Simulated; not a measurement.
`C[N]=[Nb]([F])([F])[F]` + `[CH2]1[AlH][S]1` → `[CH3][Al]1[CH2][S]1` + `[NH]=[Nb]([F])([F])[F]`  (formal exchange of groups at a C–N bond)

Computed with an electronic-structure code on PBE0-D4/def2-TZVP structures; ΔE is electronic, products minus reactants. CCSD(T)/CBS adds triple-zeta CCSD(T) − MP2 to the extrapolated MP2 energy (def2 sets, frozen cores). Functionals use def2-TZVPP. def2 core potentials past Kr. For Nb outer-core shells are correlated without core-valence functions, which leaves a few kJ/mol of doubt a bond. One conformer a species, not always the lowest.

| level | ΔE (eV) |
| --- | --- |
| LDA (SPW92) | -0.52 |
| MP2/def2-SVP | -0.38 |

(1) What does CCSD(T)/CBS give? (Estimate.)

Largest T1 diagnostic among the species: 0.021, so the coupled-cluster value is less sure than usual.

Answers

(1) The program gave: -0.57 eV. The listed levels differ from it by 0.05, 0.19 eV.

Leaving LDA and LC-ωPBE aside and taking each functional with its dispersion term where it has one, the values, not all of them listed here, spread over 0.12 eV, from ωB97M-V to revPBE-D4. At CCSD(T), def2-SVP lies +0.18 eV from the extrapolated value and def2-TZVPP +0.01 eV.

CCSD(T)/CBS has its own doubt, a few kJ/mol and more with outer-core shells, so smaller differences from it don't rank the levels.

Wall times of runs on species here (6 to 9 atoms): revPBE-D4/def2-TZVPP single point (4 runs), 1.5 to 6.5 s each; PBE0-D4/def2-TZVP vibrational analysis (3 runs), 46 s to 5.6 min each. They ran on 2 to 4 threads of various Arm Neoverse and Intel Xeon processors (where recorded). Some hosts were shared with other jobs. The program was a development build.
